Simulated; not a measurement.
S II, 15 electrons, occupied as [Ne] 3s2 3p2.75 4s0.25 (fractional occupations, a model configuration). All-electron calculation, scalar-relativistic Kohn-Sham, PBE, spin-unpolarised, spherical densities, finite nucleus; Fermi nuclear charge, rms radius 3.2611 fm. Program: a radial shooting solver on a logarithmic mesh with Libxc functionals.

Normalised radial functions P(r) = r R(r), r in bohr:

```
   r/bohr * 3p (the largest magnitude, 0.781, reaches the edge; | marks zero)
 0.008234                             *
  0.01089                             *
   0.0143                             *
  0.01892                             *
  0.02483                             |*
  0.03286                             |*
  0.04313                             | *
  0.05707                             |  *
  0.07551                             |   *
  0.09911                             |     *
   0.1311                             |       *
   0.1721                             |          *
   0.2278                             |           *
   0.2989                             |           *
   0.3955                             |        *
   0.5233                             |  *
   0.6869                       *     |
   0.9089             *               |
    1.193     *                       |
    1.579  *                          |
    2.072      *                      |
    2.741             *               |
    3.627                     *       |
    4.761                          *  |
      6.3                            *|
    8.269                             *
    10.94                             *
    14.36                             *
       19                             *
```

3p: eigenvalue -17.981 eV, 1 radial node at r = 0.577 bohr, <r> = 1.87 bohr, 90 % of the charge inside 2.89 bohr.

The run behind this took 0.1 s of wall time on one thread (processor not recorded).
